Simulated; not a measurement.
Tc, 43 electrons, occupied as [Ar] 3d10 4s2 4p5.75 4d5.25 5s2 (fractional occupations, a model configuration). All-electron calculation, Dirac Kohn-Sham, PBE, spin-unpolarised, spherical densities, point nucleus; open shells are shared between the two j in proportion to 2j + 1. Program: a radial shooting solver on a logarithmic mesh with Libxc functionals.

Normalised radial functions P(r) = r R(r) (large component), r in bohr:

```
   r/bohr * 3d5/2 (the largest magnitude, 1.59, reaches the edge; | marks zero)
  0.00495 *
 0.006655 *
 0.008876 *
  0.01184 *
  0.01592 *
  0.02123 *
  0.02831 |*
  0.03776 | *
  0.05077 |   *
  0.06772 |       *
  0.09032 |              *
   0.1214 |                       *
    0.162 |                                   *
    0.216 |                                               *
   0.2881 |                                                      *
   0.3874 |                                                    *
   0.5167 |                                        *
   0.6891 |                       *
   0.9265 |          *
    1.236 |  *
    1.648 |*
    2.198 *
    2.955 *
    3.942 *
    5.257 *
    7.068 *
    9.427 *
```

3d5/2: eigenvalue -248.86 eV, 0 radial nodes, <r> = 0.400 bohr, 90 % of the charge inside 0.638 bohr.

Timing: the run behind this took 0.1 s (wall time) on one thread (processor not recorded).
